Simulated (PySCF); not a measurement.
**Finite-field polarisability of Al⁻ (aluminium, charge -1)**

[Ne] 3s2 3p2, high-spin 3P determinant. Calculation: PySCF 2.14, in aug-cc-pCVTZ-DK (8s7p5d3f, 75 functions); scalar relativity by spin-free X2C-1e. Frozen: [Ne]. Energy changes in a uniform field (μhartree):

```tsv
axis	F (au)	HF	MP2	CCSD	CCSD(T)
x	0.0011	-93.097	-82.972	-89.572	-90.000
x	0.0022	-372.412	-332.144	-358.318	-360.015
y	0.00074	-100.328	-88.330	-93.098	-92.945
y	0.00148	-403.558	-353.062	-373.176	-372.366
```

By symmetry the remaining axis equals y.

Task: Derive α along x at CCSD(T) from the two fields.

Result: With ΔE = −αF²/2 − γF⁴/24, α = −(16 ΔE(F) − ΔE(2F))/(6F²) = 148.8 bohr³.

Task: And the mean polarisability at each level?

Result: The components xx, yy, zz at CCSD(T) are 148.8, 339.3, 339.3, the third axis being equal by symmetry to one of the two computed. Means: HF 295.1, MP2 260.8, CCSD 275.9, CCSD(T) 275.8 bohr³.

The polarisability of an anion needs two sets of diffuse s and p functions; this basis lacks them, so these values show the method and not the converged property.
